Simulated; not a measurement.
Basis sets compared for Na(C5H4Me) (C6H7Na). Total charge 0; singlet. Geometry PBE-D4/def2-SVP. The program on 4 threads of Arm Neoverse N1 on a shared host; times are rough, and most runs start from earlier orbitals.

```xyz
14

Na   -1.358   -0.439    1.770
C     0.320    0.428    0.014
C     1.175    1.659    0.171
C     0.701   -0.914    0.337
C    -0.332   -1.800   -0.105
C    -1.361   -1.009   -0.699
C    -0.961    0.362   -0.622
H     0.566    2.577    0.309
H     1.813    1.836   -0.724
H     1.865    1.581    1.038
H     1.662   -1.212    0.784
H    -0.310   -2.898   -0.048
H    -2.274   -1.390   -1.181
H    -1.506    1.220   -1.044
```

```tsv
level	functions	energy (Eh)	HOMO (eV)	LUMO (eV)	wall time
LDA (SPW92)/def2-TZVP	260	-392.2178	-4.21	-1.80	3 s
PBE-D4/def2-SVP	134	-394.5043	-3.94	-1.84	2.6 s
PBE-D4/def2-TZVP	260	-394.8100	-4.01	-1.86	4.9 s
PBE0-D4/def2-SVP	134	-394.5511	-4.91	-1.28	3.3 s
PBE0-D4/def2-TZVP	260	-394.8516	-4.94	-1.29	7.5 s
```

Problem. Estimate the rows for LDA (SPW92)/def2-TZVPD, PBE-D4/def2-TZVPD, PBE0-D4/def2-TZVPD.

Solution. 
```json
{"level": "LDA (SPW92)/def2-TZVPD", "functions": "320", "energy (Eh)": "-392.2194", "HOMO (eV)": "-4.22", "LUMO (eV)": "-1.80", "wall time": "4.8 s"}
{"level": "PBE-D4/def2-TZVPD", "functions": "320", "energy (Eh)": "-394.8114", "HOMO (eV)": "-4.04", "LUMO (eV)": "-1.86", "wall time": "9 s"}
{"level": "PBE0-D4/def2-TZVPD", "functions": "320", "energy (Eh)": "-394.8526", "HOMO (eV)": "-4.96", "LUMO (eV)": "-1.29", "wall time": "12 s"}
```
